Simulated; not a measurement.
Basis-set extrapolation for CH$_{3}$BF$_{2}$S (`FBSCF`) (PBE0-D4/def2-TZVP geometry, frozen core). Multiplicity 1, RHF reference.

```json
{"": "HF", "def2-TZVPP": "-660.903292", "def2-QZVPP": "-660.926193"}
{"": "MP2 correlation", "def2-TZVPP": "-0.936877", "def2-QZVPP": "-1.018781"}
{"": "CCSD(T) correlation", "def2-TZVPP": "-1.004118", "def2-QZVPP": "not run"}
```

Energies in hartree. Use E(X) = E(∞) + A·exp(−7.88·√X) for Hartree–Fock and E(X) = E(∞) + B·X^(−2.97) for correlation, with X = 3 and 4, and add CCSD(T) minus MP2 of the smaller set to the MP2 limit.

Question: What is the CCSD(T) energy at the basis-set limit?

Answer: HF limit: -660.926193 + (-0.022901) × 0.13774 = -660.92935. MP2 limit: -1.018781 + (-0.081904) × 0.74074 = -1.07945. Higher-order term: -1.004118 − (-0.936877) = -0.06724. Total: -662.07604 hartree, 105.8 kcal/mol below CCSD(T)/def2-TZVPP.

Wall-clock times of runs on this molecule (8 atoms): PBE0-D4/def2-TZVPP single point, 3.8 s; PBE0-D4/def2-TZVP vibrational analysis, 2.3 min. They ran on 2 threads of Arm Neoverse V1. The hosts were shared, and the program was a development build.
